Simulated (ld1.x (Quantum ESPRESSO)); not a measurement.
**Building the RRKJ potential for hydrogen (H) (LDA (PZ), scalar-relativistic).**

* Element: H
* Generator: ld1.x (Quantum ESPRESSO) 7.5
* Type: norm-conserving RRKJ (Kleinman–Bylander form)
* Functional: LDA (PZ)
* Relativity: scalar-relativistic
* Frozen core: none
* Valence charge: 1
* Reference configuration: 1s1
* Partial waves: 2p channel at 0.3 Ry: rc 1.05 bohr; 1s (bound): rc 1.05 bohr
* Local potential: the s channel
* Core correction: none
* rho0: 0.01

All-electron outer shells of the reference configuration (LDA (PZ), scalar-relativistic, ld1.x):

```json
{"shell": "1s", "level (eV)": "-6.36", "outermost node (bohr)": "–", "outermost maximum (bohr)": "1.05"}
```

(1) Estimate the cutoffs (Ry, on a coarse ladder) from which the occupation-weighted sum of valence levels, in a spherical-Bessel basis at the reference potential, stays within 10 and 1 mRy of its value at 400 Ry.

(2) Does the potential have ghost states?

## Answers

(1) 25 Ry and 45 Ry.

(2) No extra level below or beside the all-electron valence levels (p, s, d, f tested).

The calculation behind this took 0.28 s on one thread (processor not recorded).
